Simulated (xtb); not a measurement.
xtb input (GFN2-xTB):

```bash
xtb mol.xyz --gfn 2 --ohess tight --chrg 1 --uhf 1
```
mol.xyz:
```
4

Zr    -0.00194424     0.02305809    -0.06409747
O     -1.30505270    -1.13215705    -0.00483805
F     -0.31901378     1.67394948    -0.71682429
F      1.65256157    -0.56267979     0.76608063
```

Output:

```
           -------------------------------------------------
          |                Calculation Setup                |
           -------------------------------------------------

           -------------------------------------------------
          |                 G F N 2 - x T B                 |
           -------------------------------------------------

        Reference                      10.1021/acs.jctc.8b01176
      * Hamiltonian:
        H0-scaling (s, p, d)           1.850000    2.230000    2.230000
        zeta-weighting                 0.500000
      * Dispersion:
        s8                             2.700000
        a1                             0.520000
        a2                             5.000000
        s9                             5.000000
      * Repulsion:
        kExp                           1.500000    1.000000
        rExp                           1.000000
      * Coulomb:
        alpha                          2.000000
        third order                    shell-resolved
        anisotropic                    true
        a3                             3.000000
        a5                             4.000000
        cn-shift                       1.200000
        cn-exp                         4.000000
        max-rad                        5.000000

          ...................................................
          :                      SETUP                      :
          :.................................................:
          :  # basis functions                  22          :
          :  # atomic orbitals                  21          :
          :  # shells                            9          :
          :  # electrons                        23          :
          :  max. iterations                   250          :
          :  Hamiltonian                  GFN2-xTB          :
          :  restarted?                      false          :
          :  GBSA solvation                  false          :
          :  PC potential                    false          :
          :  electronic temp.          300.0000000     K    :
          :  accuracy                    1.0000000          :
          :  -> integral cutoff          0.2500000E+02      :
          :  -> integral neglect         0.1000000E-07      :
          :  -> SCF convergence          0.1000000E-05 Eh   :
          :  -> wf. convergence          0.1000000E-03 e    :
          :  Broyden damping             0.4000000          :
          :  net charge                          1          :
          :  unpaired electrons                  1          :
          ...................................................

 iter      E             dE          RMSdq      gap      omega  full diag
   1    -14.5924772 -0.145925E+02  0.253E+01    2.20       0.0  T
   2    -14.4112563  0.181221E+00  0.173E+01    4.24       1.0  T
   3    -14.1291675  0.282089E+00  0.184E+01    0.67       1.0  T
   4    -14.6065127 -0.477345E+00  0.879E+00    2.56       1.0  T
   5    -14.6473385 -0.408258E-01  0.520E+00    2.88       1.0  T
   6    -14.6964803 -0.491418E-01  0.265E+00    3.74       1.0  T
[...]
molecular quadrupole (traceless):
                xx          xy          yy          xz          yz          zz
 q only:       -1.466      -0.346      -1.653      -2.173       2.097       3.119
  q+dip:       -2.264      -0.936      -2.766      -3.571       2.993       5.030
   full:       -3.338      -1.857      -3.520      -4.340       3.976       6.857

           -------------------------------------------------
          |                Geometry Summary                 |
           -------------------------------------------------

      molecular mass/u    :      145.2198528
   center of mass at/Å    :        0.1218857      -0.0610679      -0.2444909
  moments of inertia/u·Å² :        0.9070969E+02   0.1012921E+03   0.1575887E+03
rotational constants/cm⁻¹ :        0.1858416E+00   0.1664259E+00   0.1069724E+00

 * 2 selected distances

     #   Z          #   Z                                           value/Å
     1  40 Zr       3   9 F                                       1.8496496 (max)
     1  40 Zr       4   9 F                                       1.8494339 (min)

 * 1 distinct bonds (by element types)

   Z      Z             #   av. dist./Å        max./Å        min./Å
   9 F   40 Zr          2     1.8495418     1.8496496     1.8494339

           -------------------------------------------------
          |               Frequency Printout                |
           -------------------------------------------------
 projected vibrational frequencies (cm⁻¹)
eigval :       -0.00    -0.00     0.00     0.00     0.00     0.00
eigval :      110.38   140.20   147.04   518.71   535.90   589.32
 reduced masses (amu)
   1: 34.82   2: 43.17   3: 39.03   4: 58.46   5: 39.90   6: 40.75   7: 39.93   8: 26.92
   9: 24.21  10: 27.63  11: 34.40  12: 26.42
 IR intensities (km·mol⁻¹)
   1:  5.55   2:  8.95   3: 22.02   4:  8.74   5:  2.40   6: 11.43   7: 70.71   8: 19.47
   9: 23.66  10:  2.65  11:  4.15  12:  3.88
 Raman intensities (Ä⁴*amu⁻¹)
   1:  0.00   2:  0.00   3:  0.00   4:  0.00   5:  0.00   6:  0.00   7:  0.00   8:  0.00
   9:  0.00  10:  0.00  11:  0.00  12:  0.00
 output can be read by thermo (or use thermo option).
 writing <g98.out> molden fake output.
 recommended (thermochemical) frequency scaling factor: 1.0
           -------------------------------------------------
          |             Thermodynamic Functions             |
           -------------------------------------------------

cs  symmetry found (for desy threshold:  0.10E+00) used in thermo

          ...................................................
          :                      SETUP                      :
          :.................................................:
          :  # frequencies                           6      :
          :  # imaginary freq.                       0      :
          :  linear?                             false      :
          :  only rotor calc.                    false      :
          :  symmetry                               cs      :
Note: The following floating-point exceptions are signalling: IEEE_DENORMAL
normal termination of xtb
          :  rotational number                       1      :
          :  scaling factor                  1.0000000      :
          :  rotor cutoff                   50.0000000 cm⁻¹ :
          :  imag. cutoff                  -20.0000000 cm⁻¹ :
          :.................................................:

    mode    ω/cm⁻¹     T·S(HO)/kcal·mol⁻¹    T·S(FR)/kcal·mol⁻¹   T·S(vib)
   ------------------------------------------------------------------------
       1    110.38    -0.97261 ( 95.96%)    -0.82156 (  4.04%)    -0.96651
       2    140.20    -0.83514 ( 98.41%)    -0.75080 (  1.59%)    -0.83380
       3    147.04    -0.80802 ( 98.68%)    -0.73670 (  1.32%)    -0.80708
   ------------------------------------------------------------------------

   temp. (K)  partition function   enthalpy   heat capacity  entropy
                                   cal/mol     cal/K/mol   cal/K/mol   J/K/mol
 298.15  VIB   12.1                 1631.177      9.129     10.401
         ROT  0.919E+05              888.752      2.981     25.693
         INT  0.111E+07             2519.930     12.110     36.094
         TR   0.169E+28             1481.254      4.968     40.812
         TOT                        4001.1836    17.0779    76.9054   321.7722

       T/K    H(0)-H(T)+PV         H(T)/Eh          T*S/Eh         G(T)/Eh
   ------------------------------------------------------------------------
    298.15    0.637629E-02    0.110273E-01    0.365402E-01   -0.255129E-01
   ------------------------------------------------------------------------

         :::::::::::::::::::::::::::::::::::::::::::::::::::::
         ::                  THERMODYNAMIC                  ::
         :::::::::::::::::::::::::::::::::::::::::::::::::::::
         :: total free energy         -14.706169890441 Eh   ::
         ::.................................................::
         :: total energy              -14.680656974456 Eh   ::
         :: zero point energy           0.004651026301 Eh   ::
         :: G(RRHO) w/o ZPVE           -0.030163942287 Eh   ::
         :: G(RRHO) contrib.           -0.025512915986 Eh   ::
         :::::::::::::::::::::::::::::::::::::::::::::::::::::

optimized geometry written to: xtbopt.xyz

           -------------------------------------------------
          | TOTAL ENERGY              -14.680656974456 Eh   |
          | TOTAL ENTHALPY            -14.669629656269 Eh   |
          | TOTAL FREE ENERGY         -14.706169890441 Eh   |
          | GRADIENT NORM               0.000080527979 Eh/α |
          | HOMO-LUMO GAP               4.487182839598 eV   |
           -------------------------------------------------

------------------------------------------------------------------------
------------------------------------------------------------------------
 total:
 SCF:
 ANC optimizer:
 analytical hessian:
```
